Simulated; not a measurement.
Basis-set extrapolation for C4H6BCl (`C=C1B(Cl)C1C`) (PBE0-D4/def2-TZVP geometry, frozen core). Multiplicity 1, RHF reference.

```json
{"": "HF", "def2-TZVPP": "-639.182094", "def2-QZVPP": "-639.202397"}
{"": "MP2 correlation", "def2-TZVPP": "-0.935083", "def2-QZVPP": "-1.001398"}
{"": "CCSD(T) correlation", "def2-TZVPP": "-1.032134", "def2-QZVPP": "not run"}
```

Energies in hartree. Use E(X) = E(∞) + A·exp(−7.88·√X) for Hartree–Fock and E(X) = E(∞) + B·X^(−2.97) for correlation, with X = 3 and 4, and add CCSD(T) minus MP2 of the smaller set to the MP2 limit.

Problem. What is the CCSD(T) energy at the basis-set limit?

Solution. HF limit: -639.202397 + (-0.020303) × 0.13774 = -639.20519. MP2 limit: -1.001398 + (-0.066315) × 0.74074 = -1.05052. Higher-order term: -1.032134 − (-0.935083) = -0.09705. Total: -640.35276 hartree, 86.9 kcal/mol below CCSD(T)/def2-TZVPP.

Wall times of runs on this molecule (12 atoms): PBE0-D4/def2-TZVPP single point, 4 s; CCSD(T)/def2-TZVPP single point, 4.8 min. They ran on 4 threads of Arm Neoverse V1. The hosts were shared with other jobs. The program was a development build.
